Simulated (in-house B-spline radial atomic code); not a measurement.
Bh: [Rn] 5f14 6d5 7s2

Computed with an all-electron radial atomic-structure program (B-spline basis): Dirac-Kohn-Sham PBE0, spherical fractional occupations, Fermi nucleus of rms radius 5.97332 fm.

Screening seen three ways: the hydrogenic charge with the same mean radius, Z_r = [3n² - l(l+1)]/(2<r>), the one with the same energy, Z_e = n√(-2ε), and Slater's rules. Values are occupation-weighted means over j. An effective charge above Z reflects the relativistic contraction of the inner shells.

| shell | electrons | ε (eV) | <r> (bohr) | Z_r | Z_e | Slater |
| --- | --- | --- | --- | --- | --- | --- |
| 1s | 2 | -169500 | 0.0107 | 140.20 | 111.61 | 106.70 |
| 2s | 2 | -33739 | 0.04394 | 136.55 | 99.59 | 102.85 |
| 2p | 6 | -27181 | 0.04289 | 116.57 | 89.39 | 102.85 |
| 3s | 2 | -8941.1 | 0.1157 | 116.68 | 76.91 | 95.75 |
| 3p | 6 | -7140.8 | 0.1223 | 102.21 | 68.73 | 95.75 |
| 3d | 10 | -5537.1 | 0.1146 | 91.62 | 60.52 | 85.85 |
| 4s | 2 | -2494 | 0.2487 | 96.51 | 54.16 | 79.25 |
| 4p | 6 | -1897.8 | 0.272 | 84.55 | 47.24 | 79.25 |
| 4d | 10 | -1308.5 | 0.2846 | 73.78 | 39.23 | 67.85 |
| 4f | 14 | -801.93 | 0.2724 | 66.07 | 30.71 | 56.45 |
| 5s | 2 | -616.56 | 0.4982 | 75.27 | 33.66 | 49.35 |
| 5p | 6 | -417.68 | 0.5645 | 64.65 | 27.70 | 49.35 |
| 5d | 10 | -212.35 | 0.6512 | 52.98 | 19.75 | 35.85 |
| 6s | 2 | -101.51 | 1.058 | 51.03 | 16.39 | 17.35 |
| 6p | 6 | -50.333 | 1.319 | 40.18 | 11.54 | 17.35 |
| 5f | 14 | -39.399 | 0.8324 | 37.84 | 8.51 | 24.45 |
| 7s | 2 | -8.2047 | 2.887 | 25.46 | 5.44 | 3.60 |
| 6d | 5 | -4.5778 | 2.237 | 22.80 | 3.48 | 5.60 |

The least bound orbital is 6d5/2 at -3.951 eV, while the most diffuse is 7s1/2 (<r> = 2.887 bohr against 2.322 bohr): energy order and size order differ.

Spin-orbit splittings of the orbital energies (j = l + 1/2 above j = l - 1/2 when positive): 2p 8392 eV, 3p 2011 eV, 3d 362.5 eV, 4p 563.7 eV, 4d 95.45 eV, 4f 27.43 eV, 5p 154.5 eV, 5d 22.54 eV, 6p 28.33 eV, 5f 4.148 eV, 6d 1.566 eV.

For the 1s electron the small component carries 18.3 % of the norm, the zero-frequency Breit interaction raises the level by 883.6 eV, self-energy by 673.2 eV, and vacuum polarisation lowers it by 216.1 eV.

The density falls to 0.001 bohr⁻³ at 4.741 bohr; Σ<r²> = 85.475 bohr² gives, by the non-relativistic formula and without the paramagnetism of open shells, a Langevin diamagnetic susceptibility of -67.7×10⁻⁶ cm³/mol.

Caution: exact exchange at fractional occupations of open shells leaves self-interaction of up to several eV.

The run behind this needed 4.3 s of wall time on one thread (processor not recorded).
